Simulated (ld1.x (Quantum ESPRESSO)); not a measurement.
## Pseudopotential generation for Np (Z = 93): PAW, PW91, scalar-relativistic.

The input file (ld1.x (Quantum ESPRESSO) 7.5):

```
&input
   title='Np', zed=93., rel=1, dft='PW91', iswitch=3,
   config='[Rn] 5f4 6d1 7s1.5 7p0.5',
   nld=4, rlderiv=3.85, eminld=-6.0, emaxld=5.0, deld=0.02
 /
 &inputp
   pseudotype=3, lpaw=.true., tm=.true., lloc=-1, rcloc=1.35,
   nlcc=.true., new_core_ps=.true., rcore=1.00,
   which_augfun='BESSEL', rmatch_augfun=0.85,
   file_pseudopw='Np.UPF', file_wfcaegen='ae.wfc', file_wfcncgen='nc.wfc', file_beta='beta', file_chi='chi', file_wfcusgen='us.wfc'
 /
8
6S  1  0   2.00   0.00  1.80  1.95  0.0
7S  2  0   1.50   0.00  1.80  1.95  0.0
6P  2  1   6.00   0.00  2.30  2.80  0.0
7P  3  1   0.50   0.00  2.30  2.80  0.0
6D  3  2   1.00   0.00  2.55  3.55  0.0
6D  3  2   0.00   2.80  2.55  3.55  0.0
5F  4  3   4.00   0.00  0.85  1.15  0.0
5F  4  3   0.00   2.15  0.85  1.15  0.0
 &test
   configts(1)='5f4 6s2 6p6 6d1 7s1.5 7p0.5'
 /
```

Command:

```bash
ld1.x < Np.in > Np.out
```

The program printed (shortened: banner, matrices, multipoles, cross overlaps and the repeated all-electron block are left out):

```
[... start of the log left out ...]
     s(6D/6D) =  1.000000  <r> =   3.1598  <r2> =   11.9863  r(max) =   2.3511
     s(7S/7S) =  1.000000  <r> =   3.9381  <r2> =   17.5320  r(max) =   3.3784
     s(7P/7P) =  1.000000  <r> =   5.9719  <r2> =   41.1871  r(max) =   4.8545

     ------------------------ End of All-electron run ------------------------

     --------------------- Generating PAW atomic setup --------------------

      Generating local potential from pseudized AE potential:
      Matching radius rcloc =   1.3500

      Local pseudo, rcloc= 1.340 Estimated cut-off energy=    13.89 Ry

      Computing core charge for nlcc:

       r > 1.00 : true rho core
      Core charge pseudized with two Bessel functions
      Integrated core pseudo-charge :  30.27
      Wfc-us  6S rcutus= 1.949  Estimated cut-off energy=    14.01 Ry
      Wfc-us  7S rcutus= 1.949  Estimated cut-off energy=    26.01 Ry
      Wfc-us  6P rcutus= 2.766  Estimated cut-off energy=    11.23 Ry
      Wfc-us  7P rcutus= 2.766  Estimated cut-off energy=    20.62 Ry
      Wfc-us  6D rcutus= 3.552  Estimated cut-off energy=     9.15 Ry
      Wfc-us  6D rcutus= 3.552  Estimated cut-off energy=    10.18 Ry
      Wfc-us  5F rcutus= 1.153  Estimated cut-off energy=   115.71 Ry
      Wfc-us  5F rcutus= 1.153  Estimated cut-off energy=   122.85 Ry

     Required augmentation: BESSEL   radius:    0.850000
     Suggested rho cutoff for augmentation: 211.88 Ry

 %%%%%%%%%%%%%%%%%%%%%%%%%%%%%%%%%%%%%%%%%%%%%%%%%%%%%%%%%%%%%%%%%%%%%%%%%%%%%%
     Error in routine new_paw_hamiltonian (1):
     negative rho
 %%%%%%%%%%%%%%%%%%%%%%%%%%%%%%%%%%%%%%%%%%%%%%%%%%%%%%%%%%%%%%%%%%%%%%%%%%%%%%

     stopping ...
```

The run stopped because the spherical valence density built from the smooth waves and the augmentation charge turned negative at some radius.

The run took about 0.28 s on one core of a shared server CPU.
